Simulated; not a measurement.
Input file for `N=CB[SiH3]`:

```yaml
crystal:
  periodic: [false, false, false]
  atoms:
    - {symbol: N, position_ang: [-0.334655, 0.835753, -2.193852]}
    - {symbol: C, position_ang: [-0.680152, 0.760614, -0.967712]}
    - {symbol: B, position_ang: [0.472732, 0.566231, 0.058654]}
    - {symbol: Si, position_ang: [0.496457, -0.963626, 1.375361]}
    - {symbol: H, position_ang: [-1.144109, 0.798784, -2.816806]}
    - {symbol: H, position_ang: [-1.736168, 0.699534, -0.662608]}
    - {symbol: H, position_ang: [1.403978, 1.314613, 0.027701]}
    - {symbol: H, position_ang: [-0.741569, -1.790572, 1.368275]}
    - {symbol: H, position_ang: [1.654932, -1.846608, 1.061019]}
    - {symbol: H, position_ang: [0.691757, -0.426022, 2.752868]}
basis:
  gaussian: {orbitals: def2-SVP}
correlation: {method: ccsd_t}
```

```sh
$ dft run in.yaml --threads 2 --pin off --events-out ev --progress --plain --max-ram 4352MiB
```

The program prints (abridged):

```
Functional definition: HF
909 factors; integrals over basis functions are off by at most 1.4e-3 eV
mean field evaluation 1: about -11131.8097 eV, gradient 2.8e1 eV
mean field evaluation 2: about -11131.8856 eV, gradient 2.7e1 eV
mean field evaluation 4: about -11134.3963 eV, gradient 4.0e0 eV
mean field evaluation 8: about -11134.4680 eV, gradient 1.5e-1 eV
mean field evaluation 16: about -11134.3832 eV, gradient 1.1e0 eV
mean field -11134.46818524 eV, -409.1841585938 hartree, gradient 5.8e-6 eV, S^2 0.000000; 0 other end points of the search recorded, 0 dependent functions left out; unrestricted orbitals would lower it
8 core orbitals not correlated: weight in the atoms' cores, before any rotation towards them, 1.000 or more for the frozen orbitals, at most 0.000 for the correlated occupied ones
reference -11134.46818524 eV, -409.1841585938 hartree; 11, 11 occupied and 71, 71 virtual orbitals, 909 factors
second order -12.90230435 eV of doubles, -0.00000000 eV of singles
cycle   1  -13.83117814 eV  change   -9.3e-1 eV  update   9.4e-2
cycle   2  -14.32844106 eV  change   -5.0e-1 eV  update   3.1e-2
cycle   3  -14.41442167 eV  change   -8.6e-2 eV  update   1.4e-2
cycle   4  -14.41136944 eV  change    3.1e-3 eV  update   4.1e-3
cycle   5  -14.41203125 eV  change   -6.6e-4 eV  update   1.8e-3
cycle   6  -14.41194349 eV  change    8.8e-5 eV  update   6.7e-4
cycle   7  -14.41175003 eV  change    1.9e-4 eV  update   3.7e-4
cycle   8  -14.41182508 eV  change   -7.5e-5 eV  update   2.0e-4
cycle   9  -14.41182410 eV  change    9.9e-7 eV  update   8.6e-5
cycle  10  -14.41178711 eV  change    3.7e-5 eV  update   4.1e-5
cycle  11  -14.41181071 eV  change   -2.4e-5 eV  update   1.8e-5
cycle  12  -14.41181509 eV  change   -4.4e-6 eV  update   7.1e-6
perturbative correction -0.47114937 eV, -0.0173144199 hartree
Total energy: -11149.35114969 eV, -409.7310974496 hartree
```

Hardware: 2 threads of an Arm Neoverse N1 on a shared host. Wall time 8 s, peak host memory 0.39 GiB.

MP2 recovers 86.7 % of the CCSD(T) correlation energy and the triples give 3.2 %; T1 = 0.0130.
